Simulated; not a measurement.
Reaction (hydrogenolysis of the Si–C bond): `C[SiH2]C(F)(F)Cl` + H₂ → `FC(F)([SiH3])Cl` + CH₄

Isolated molecules relaxed with PBE0-D4/def2-TZVP; ΔE leaves out vibrations. CCSD(T)/CBS adds triple-zeta CCSD(T) − MP2 to the extrapolated MP2 energy (def2 sets, frozen cores). This one scheme is used for every species. Functionals use def2-TZVPP. B3LYP here is the variant with VWN-RPA as its local correlation; programs differ in this. Each species was taken in one conformer, which may not be the lowest.

`C[SiH2]C(F)(F)Cl`:

Z-matrix (Å, degrees):
```
C
Si 1 1.860
H 1 1.092 2 110.7
H 1 1.093 2 110.5 3 119.9
H 1 1.092 2 110.7 3 -120.3
C 2 1.928 1 108.4 3 60.1
H 2 1.482 1 112.8 3 177.0
H 2 1.482 1 112.8 3 -56.8
F 6 1.350 2 111.8 1 -59.6
F 6 1.350 2 111.8 1 59.5
Cl 6 1.782 2 110.8 1 180.0
```

H₂:

Cartesian coordinates in Å:
```
H 0.174 -0.150 -0.294
H -0.174 0.150 0.294
```

`FC(F)([SiH3])Cl`:

Cartesian coordinates in Å:
```
F 0.688 0.415 -1.740
C -0.183 -0.167 -0.894
F -0.207 -1.478 -1.203
Si 0.294 0.131 0.949
Cl -1.802 0.506 -1.219
H 0.290 1.594 1.168
H -0.724 -0.553 1.777
H 1.642 -0.447 1.160
```

CH₄:

Cartesian coordinates in Å:
```
C 0.000 0.000 0.000
H 0.885 -0.597 0.219
H -0.017 0.876 0.648
H -0.894 -0.598 0.174
H 0.027 0.319 -1.041
```

| level | ΔE (kJ/mol) |
| --- | --- |
| PBE0-D4 | -18.9 |
| B3LYP-D4 | -21.7 |
| ωB97M-V | -17.8 |
| B2PLYP | -25.2 |
| PBE | -22.1 |
| PBE0 | -23.7 |
| MP2/def2-TZVPP | -15.7 |
| SCS-MP2/def2-TZVPP | -21.8 |

(1) What does CCSD(T)/CBS give? (Estimate.)

Largest T1 diagnostic among the species: 0.012.

Results:

(1) The calculation gave: -18.3 kJ/mol. The listed levels differ from it by -0.6, -3.4, 0.5, -6.9, -3.8, -5.4, 2.6, -3.5 kJ/mol.

The D4 term adds +8.4 kJ/mol with B3LYP and +4.8 kJ/mol with PBE0; it sums over pairs of atoms, weighted by their polarisabilities, and B3LYP, whose exchange is more repulsive, gets the larger term. In def2-TZVPP, CCSD(T) changes the Hartree–Fock value by +20.8 kJ/mol (the triples alone add +3.8 kJ/mol) and MP2 changes it by +25.8 kJ/mol.

CCSD(T)/CBS has its own doubt, a few kJ/mol and more with outer-core shells, so smaller differences from it don't rank the levels.

Wall-clock times of runs on species here (2 to 11 atoms): B97M-V/def2-TZVPP single point (3 runs), 0.15 to 8 s each; PBE0-D4/def2-TZVPP single point (4 runs), 0.05 to 3.7 s each; PBE0-D4/def2-TZVP vibrational analysis (3 runs), 0.15 s to 3.2 min each; wB97M-V/def2-TZVPP single point (4 runs), 0.15 to 12 s each; PBE0-D4/def2-TZVP relaxation (4 runs), 0.15 to 28 s each; CCSD(T)/def2-TZVPP single point (4 runs), 0.1 s to 4.4 min each. They ran on 2 to 4 threads of AMD EPYC 7B13 or Arm Neoverse V1 (where recorded). Some hosts were shared with other jobs. The program was a development build.
